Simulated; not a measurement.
Reactions of BFH₄O₂Si (`OB[SiH](O)F`).

Calculated with an electronic-structure code (gas phase, PBE0-D4/def2-TZVP geometries, no zero-point term in ΔE). CCSD(T)/CBS adds triple-zeta CCSD(T) − MP2 to the extrapolated MP2 energy (def2 sets, frozen cores). This one scheme is used for every species. Double bonds are as drawn, so ΔE can hold a change between cis and trans. Functionals use def2-TZVPP. B3LYP here is the variant with VWN-RPA as its local correlation; programs differ in this. For Se outer-core shells are correlated without core-valence functions, which leaves a few kJ/mol of doubt a bond. Scalar relativity is left out up to krypton. One conformer a species, not always the lowest.

```tsv
reaction	CCSD(T)/CBS(def2) (kcal/mol)
`OB[SiH](O)F` + `O[SiH](O)S` → `O[SiH](O)S[SiH](O)F` + `BO`	?
`OB[SiH](O)F` → `BO` + `O[Si]F`	25.4
`OB[SiH](O)F` + CH₄ → `C[SiH](O)BO` + H–F	37.5
`OB[SiH](O)F` + `[AlH2]/[CH]=C/Cl` → `OB/[C]([AlH2])=C\Cl` + `O[SiH2]F`	-13.0
`OB[SiH](O)F` + `BC=C` → `BC(=C)BO` + `O[SiH2]F`	-12.3
`OB[SiH](O)F` + NH₃ → `N[SiH](O)BO` + H–F	21.4
`OB[SiH](O)F` → `O[SiH2]OBF`	-32.2
`OB[SiH](O)F` + `N[SiH3]` → `O[SiH](F)N[SiH3]` + `BO`	?
`OB[SiH](O)F` + `C[SeH]` → `C[Se][SiH](O)F` + `BO`	?
`OB[SiH](O)F` → `OBF` + `O[SiH]`	37.5
```

Question: Fill in the missing values. (An estimate is asked.)

Answer: The calculation gave: `OB[SiH](O)F` + `O[SiH](O)S` → `O[SiH](O)S[SiH](O)F` + `BO`: -27.3 kcal/mol; `OB[SiH](O)F` + `N[SiH3]` → `O[SiH](F)N[SiH3]` + `BO`: -28.1 kcal/mol; `OB[SiH](O)F` + `C[SeH]` → `C[Se][SiH](O)F` + `BO`: -23.8 kcal/mol.

Largest T1 diagnostic: 0.016, for `O[SiH]`.

Wall times of runs on species here (2 to 12 atoms): PBE0-D4/def2-TZVPP single point (22 runs), 0.15 to 6 s each on 2 to 4 threads, plus one NVIDIA H100 GPU for one of the runs; PBE0-D4/def2-TZVP vibrational analysis (17 runs), 1.2 s to 2.6 min each on 2 to 4 threads. They ran on various AMD EPYC, Arm Neoverse and Intel Xeon processors (where recorded). Some hosts and some GPUs were shared, so the times are rough. The program was a development build.
